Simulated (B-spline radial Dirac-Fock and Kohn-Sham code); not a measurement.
Auger decay of the 3s hole in No

System: the No atom, configuration [Rn] 5f14 7s2.

Model: independent-particle rates on relativistic LDA orbitals of the hole state (multipoles up to L = 3, Coulomb Auger matrix elements, transition energies from Dirac-Fock). Program: an atomic code on a B-spline grid. Kinetic energies are configuration averages from the vacuum level; the two-hole energies are estimated from single-hole states.

```
transition  kinetic energy (eV)  width (meV)  share (%)
   M1-M2O2                12.36          388        1.8
   M1-M3N2                20.93         1050        4.9
   M1-M2O3                123.2          410        1.9
   M1-M2O5                271.1          301        1.4
   M1-M3N3                451.1          531        2.5
   M1-M4N1                494.0          562        2.6
   M1-M5N1                780.1          746        3.5
   M1-M3N5                848.8          555        2.6
   M1-M3N6               1274.7         4280       19.9
   M1-M3N7               1296.8         5020       23.4
   M1-M5N3               1416.1          275        1.3
   M1-M5N5               1815.6          310        1.4
   M1-M3O6               1946.3          393        1.8
   M1-M3O7               1948.9          442        2.1
   M1-M5N6               2241.0          271        1.3
   M1-M5N7               2264.3          380        1.8
```

Coster-Kronig rates are the weakest part of this model and often come out 1.5 to 2.5 times too large. The listed channels hold 74 % of the non-radiative rate. Summed by principal shells, of 21.5 eV in all: MMN 72.4 %, MMO 17.1 %, MNN 6.3 %, MNO 2.1 %, MMP 1.6 %.

Values without a named source are computed, but for edge energies of neutral atoms, which are taken from tables.
